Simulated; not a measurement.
The numbers below are computed, except where a source is named.
Ac III, configuration [Rn] 7s1.

Code: a radial shooting solver on a logarithmic mesh with Libxc functionals. Model: Dirac Kohn-Sham, LDA (Slater exchange, Perdew-Wang correlation), spin-unpolarised, spherical densities, finite nucleus; Fermi nuclear charge, rms radius 5.6697 fm.

Energy parts (eV):
part                       energy
total                  -700956.98
kinetic                 842887.28
electron-nucleus      -1794287.09
Hartree                 262326.22
exchange-correlation    -11883.38

Orbitals (lengths in bohr, moments of r in powers of bohr; <r^-3> diverges for s and p1/2; r(90%) holds 90 % of the orbital's charge):
orbital  occ.  eigenvalue (eV)  r(90%)  <r^-3>      <r^2>
1s1/2       2        -106691.6  0.0265       -  0.0002878
2s1/2       2        -19690.47  0.0939       -   0.004262
2p1/2       2        -18988.05  0.0815       -   0.002953
2p3/2       4        -15741.97  0.0945   31310   0.004122
3s1/2       2        -4919.617   0.228       -    0.02756
3p1/2       2        -4596.179   0.220       -    0.02481
3p3/2       4        -3855.140   0.245    7651    0.03099
3d3/2       4        -3328.529   0.219    1357    0.02336
3d5/2       6        -3175.488   0.226    1064    0.02501
4s1/2       2        -1231.786   0.484       -     0.1290
4p1/2       2        -1086.945   0.488       -     0.1291
4p3/2       4        -896.8541   0.539    1978     0.1578
4d3/2       4        -662.1027   0.551   326.5     0.1589
4d5/2       6        -626.8447   0.566   249.3     0.1682
4f5/2       6        -318.8805   0.587   59.85     0.1666
4f7/2       8        -309.9988   0.595   56.24     0.1714
5s1/2       2        -275.5579    1.01       -     0.5713
5p1/2       2        -220.7732    1.07       -     0.6276
5p3/2       4        -177.8257    1.18   444.6     0.7702
5d3/2       4         -97.6570    1.38   58.56      1.015
5d5/2       6         -91.4467    1.43   44.07      1.081
6s1/2       2         -54.5427    2.26       -      2.837
6p1/2       2         -39.1603    2.57       -      3.583
6p3/2       4         -32.1622    2.89   70.70      4.529
7s1/2       1         -14.9292    5.19       -      15.03

The highest occupied level is 7s1/2 at -14.929 eV. For comparison, the ionisation energy in NIST's Atomic Spectra Database is 17.44 eV (semi-empirical). In exact Kohn-Sham theory the highest level is minus the ionisation energy, but local and semilocal functionals leave it too shallow, through self-interaction and a potential that decays too fast; potentials with the right tail come closer. The electron density at the nucleus is 4.825e+06 e/bohr^3. Summed over all electrons, <r^2> = 67.67 bohr^2, which gives a Langevin (diamagnetic) susceptibility term of -53.6 x 10^-6 cm^3/mol.

Beside tabulated values, note that spin-unpolarised runs miss the spin-polarisation part of the exchange energy of open shells.

Time and hardware: the run behind this took 0.19 s of wall time on one thread (processor not recorded).
